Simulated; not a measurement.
Results of a calculation; reference values are marked as such.
Species: Th41+. Configuration: [Kr] 4d10 4f3.

Code: a radial shooting solver on a logarithmic mesh with Libxc functionals. Model: non-relativistic Kohn-Sham, PBE, spin-polarised, spherical densities, point nucleus; open shells are filled with parallel spins first (spin-orbit coupling, left out, can overturn this in heavy ions); relativity is left out, which matters for an element this heavy.

Energy parts (hartree):
part                       energy
total                 -23362.9039
kinetic                23359.9427
electron-nucleus      -52219.1585
Hartree                 5846.7146
exchange-correlation    -350.4028

Orbitals (lengths in bohr, moments of r in powers of bohr):
orbital  occ.  eigenvalue (hartree)  <1/r>
1s down     1             -3588.429  89.44
1s up       1             -3588.429  89.44
2s up       1             -670.5272  21.18
2s down     1             -670.5128  21.18
2p up       3             -650.2149  21.23
2p down     3             -650.2066  21.23
3s up       1             -212.9686  8.387
3s down     1             -212.7231  8.393
3p up       3             -203.2614  8.346
3p down     3             -203.0407  8.352
3d up       5             -185.2115  8.276
3d down     5             -185.0567  8.282
4s up       1             -92.06097  4.050
4s down     1             -91.84969  4.043
4p up       3             -87.60624  3.992
4p down     3             -87.39105  3.985
4d up       5             -79.49103  3.882
4d down     5             -79.25956  3.874
4f up       3             -68.98568  3.705
4f down     0             -68.69914  3.700

The highest occupied level is 4f up at -1877.2 eV. The density falls to 0.001 e/bohr^3 at r = 0.98 bohr. The electron density at the nucleus is 5.256e+05 e/bohr^3. Virial ratio -V/T = 2.00013.

The calculation behind this needed 0.15 s of wall time on one thread (processor not recorded).
